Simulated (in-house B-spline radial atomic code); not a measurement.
A calculation on Cm LI (Cm50+): its settings, and results tabulated from the run. Level of theory: Dirac-Hartree-Fock, average of configuration, Fermi nucleus of rms radius 5.81532 fm; calculated with a radial B-spline atomic code at the basis-set limit.

Command:
```bash
python run_scf.py task.json out
```
Settings (nuclear radius in fm, mass in u):
```
Z                96
configuration    [Kr] 4d10
hamiltonian      dirac
method           hf
spin_polarised   False
nucleus          fermi
rms_radius       5.81532
atomic_mass      247.07035
speed_of_light   137.035999084
```

Output (hartree, bohr):
```
 radial grid: 56 intervals, B-splines of order 8, outer radius 2.0513 bohr

 iter        energy (Eh)    residual
    1      -29489.280679    1.16e+01
    2      -29617.210546    1.20e+00
    3      -29619.959746    5.01e-01
    4      -29620.443746    2.10e-01
    5      -29620.544917    3.36e-02
    6      -29620.547554    3.79e-04
    7      -29620.547554    1.14e-05
    8      -29620.547554    1.26e-07

 total energy                    -29620.54755
 kinetic                           37486.7250
 electron-nucleus                 -73069.0724
 electron-electron                  5961.7998

 first-order corrections (not in the total)
   Gaunt                            48.1829
   retardation                      -4.9978
   frequency dependence             -1.2412
   self-energy                      40.8366
   Uehling                         -10.8898
   Wichmann-Kroll                    0.6075
   recoil                            0.0380

 orbital      occ     eigenvalue          <r>       <r^2>       <1/r>       r_max    small
 1s1/2      2.000     -4837.3500     0.012807 0.000231811     132.364    0.007512  1.41e-01
 2s1/2      2.000      -997.9573    0.0528832  0.00338774      33.801     0.04544  3.35e-02
 2p1/2      2.000      -965.8575    0.0426085    0.002316     33.7437     0.03207  3.36e-02
 2p3/2      4.000      -791.5425    0.0533559   0.0034721     23.9326      0.0415  2.79e-02
 3s1/2      2.000      -323.6439      0.13689   0.0215941      12.348      0.1281  1.17e-02
 3p1/2      2.000      -309.2051     0.128307   0.0193151     12.2426      0.1184  1.17e-02
 3p3/2      4.000      -267.4769     0.146757   0.0250343     9.66832      0.1366  1.01e-02
 3d3/2      4.000      -245.2805     0.126242   0.0186381     9.53258      0.1048  9.90e-03
 3d5/2      6.000      -237.0789     0.131603   0.0201256     9.03689      0.1095  9.51e-03
 4s1/2      2.000      -142.2319     0.281936   0.0896622     5.64045      0.2761  4.88e-03
 4p1/2      2.000      -135.5919     0.277667   0.0876517     5.55087      0.2708  4.80e-03
 4p3/2      4.000      -122.4713      0.30596    0.106102     4.69316      0.3006  4.29e-03
 4d3/2      4.000      -112.0841     0.294762   0.0995571     4.54757      0.2846  4.08e-03
 4d5/2      6.000      -109.5296      0.30273    0.104799     4.37385      0.2927  3.95e-03

 Slater integrals (Eh)
   F0(4p1/2,4p1/2)               3.230444
   F0(4p1/2,4p3/2)               3.063171
   G2(4p1/2,4p3/2)               1.481422
   F0(4p1/2,4d3/2)               3.127394
   G1(4p1/2,4d3/2)               2.006057
   F0(4p1/2,4d5/2)               3.081306
   G3(4p1/2,4d5/2)               1.237379
   F0(4p3/2,4p3/2)               2.928660
   F2(4p3/2,4p3/2)               1.514552
   F0(4p3/2,4d3/2)               2.978251
   F2(4p3/2,4d3/2)               1.508646
   G1(4p3/2,4d3/2)               1.817814
   G3(4p3/2,4d3/2)               1.175652
   F0(4p3/2,4d5/2)               2.940461
   F2(4p3/2,4d5/2)               1.498162
   G1(4p3/2,4d5/2)               1.839749
   G3(4p3/2,4d5/2)               1.184743
   F0(4d3/2,4d3/2)               3.043305
   F2(4d3/2,4d3/2)               1.541186
   F0(4d3/2,4d5/2)               3.001537
   F2(4d3/2,4d5/2)               1.522063
   G2(4d3/2,4d5/2)               1.507509
   G4(4d3/2,4d5/2)               1.027745
   F0(4d5/2,4d5/2)               2.962201
   (list cut)
```


For the Dirac Hamiltonian the kinetic term is c α·p + (β - 1)c².

Time and hardware: a run of the calculation behind this took 0.76 s on one thread (processor not recorded).
